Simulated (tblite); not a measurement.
Start geometry of `F[Si](F)(F)[Si@@H](P)C1CCC1` from a force field or distance geometry (Å):
```
atom  x, y, z in Å
F1     2.9698   -0.9963   -1.5192
Si2    2.4841   -1.3887   -0.0469
F3     3.7893   -1.4479    0.9176
F4     1.8210   -2.8437   -0.0942
Si5    0.9664    0.1678    0.7604
P6     1.8196    2.2381    0.8383
C7    -0.5525    0.2246   -0.4179
C8    -1.4624   -1.0234   -0.3868
C9    -2.6542   -0.0636   -0.5631
C10   -1.7816    1.0183    0.1041
H11    0.5216   -0.1544    2.1378
H12    2.4033    2.2494   -0.4471
H13    3.0190    1.9132    1.5272
H14   -0.2520    0.5092   -1.4337
H15   -1.5031   -1.5731    0.5574
H16   -1.3268   -1.7378   -1.1975
H17   -2.9062    0.1562   -1.6071
H18   -3.5736   -0.3325   -0.0266
H19   -1.8993    1.0652    1.1950
H20   -1.8873    2.0299   -0.3008
```

Problem. What comes out of this run: GFN2-xTB geometry optimisation, gas phase in tblite 0.8.0?

Solution. 
```
atom  x, y, z in Å
F1     3.0800   -1.2847   -1.3260
Si2    2.4143   -1.4385    0.1122
F3     3.6896   -1.4023    1.0645
F4     2.0216   -2.9794    0.1324
Si5    0.8268    0.1022    0.7004
P6     1.5651    2.1843    1.1368
C7    -0.4852    0.2633   -0.6697
C8    -1.4548   -0.9302   -0.7694
C9    -2.5155   -0.1018   -0.0343
C10   -1.6694    1.1571   -0.2587
H11    0.1805   -0.3562    1.9493
H12    2.1458    2.3735   -0.1107
H13    2.7689    1.7852    1.6972
H14   -0.0281    0.5441   -1.6219
H15   -1.1464   -1.8544   -0.2836
H16   -1.7373   -1.1544   -1.7965
H17   -3.5092   -0.0958   -0.4769
H18   -2.6002   -0.3670    1.0173
H19   -1.5122    1.7937    0.6114
H20   -2.0393    1.7722   -1.0768
```

The energy falls by 0.373 eV over 115 L-BFGS steps, the largest force on an atom goes from 1.60 to 0.009 eV/Å, and the atoms move by 0.670 Å rms after alignment. The bond that changes most is P6–H13 (three-coordinate phosphorus to P–H hydrogen), which shortens by 0.034 Å. Bonds longer at the end by more than 0.005 Å: 1 of 20; shorter: 14. Among the angles that change most is F4–Si2–Si5, from 110.5° to 118.5°. Among the dihedrals that turn most is H16–C8–C9–H17, from -29° to 18°. Rotational constants go from 998.6, 567.9, 412.7 to 1035, 561.2, 414.2 MHz. The orientation of the end geometry is arbitrary; only internal coordinates are fixed.

Its lowest GFN2-xTB frequency is 10 cm⁻¹, too small to tell a flat minimum from a shallow saddle. One conformer, not necessarily the lowest. 3 starts were optimised and ended at 0.00, 0.01 and 1.14 kcal/mol (GFN2-xTB); the lowest of these is shown.

The numbers are calculated, not measured.

Wall-clock times with 20 atoms in the input: GFN2-xTB harmonic vibrations run, 2.1 s; GFN2-xTB geometry optimisation, 2.3 s. They ran on one thread of Arm Neoverse N1. The times give a sense of scale, and aren't a controlled comparison. The hosts were shared with other jobs, which can slow a run.
